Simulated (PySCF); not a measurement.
Cartesian coordinates in Å; atom numbers follow the order of the lines, from 1:
```xyz
14

B    -0.0923    1.4936   -0.8116
C    -0.0567    0.1271    0.1073
C     1.1739   -0.7257   -0.1845
C    -1.3212   -0.7089   -0.0622
H     0.9428    2.1764   -0.6247
H    -0.1530    1.1788   -2.0273
H    -1.0956    2.1898   -0.5266
H    -0.0023    0.4266    1.1763
H     2.1008   -0.1506   -0.0209
H     1.1800   -1.0372   -1.2456
H     1.2351   -1.6511    0.4288
H    -1.3338   -1.6342    0.5541
H    -2.2198   -0.1219    0.1922
H    -1.4360   -1.0189   -1.1175
```

Total charge -1.

Geometry: PBE0-D3(BJ)/def2-SVP; GIAO shifts from PySCF 2.14.0 with density-fitted response routines, gas phase, non-relativistic, averaged over equivalent atoms.

At PBE0/pcSseg-1 (118 basis functions, 7.9 s wall time on 1 thread of an x86-64 server CPU, shared host):
```tsv
atoms	δ (ppm)
B1	-29.4
C3/C4	31.2
C2	23.3
H9/H10/H11/H12/H13/H14	0.73
H5/H6/H7	0.70
H8	0.38
```

δ = σ(ref) − σ, references computed at the same level: 11B (σref 100.73) vs BF3·OEt2; 13C (σref 184.41) and 1H (σref 31.27) vs TMS.

**Question.** Estimate the result of repeating the calculation with mPW1PW91/pcSseg-2.

**Answer.** 
```csv
atoms,δ at mPW1PW91/pcSseg-2,change
B1,-28.7,+0.7
C3/C4,31.7,+0.5
C2,25.0,+1.7
H9/H10/H11/H12/H13/H14,0.77,+0.04
H5/H6/H7,0.71,+0.01
H8,0.39,+0.01
```

References, each an isolated molecule treated in the same way: 11B (σref 99.12) vs BF3·OEt2; TMS for 13C (σref 183.53) and 1H (σref 31.29).

The largest change is at C2 (sp3 CH bonded to B). Cost: 284 basis functions, 23 s wall time on 1 thread of an x86-64 server CPU, shared host.

A carbon bonded to boron is broadened by the quadrupolar boron nucleus and is often missing from a measured spectrum.
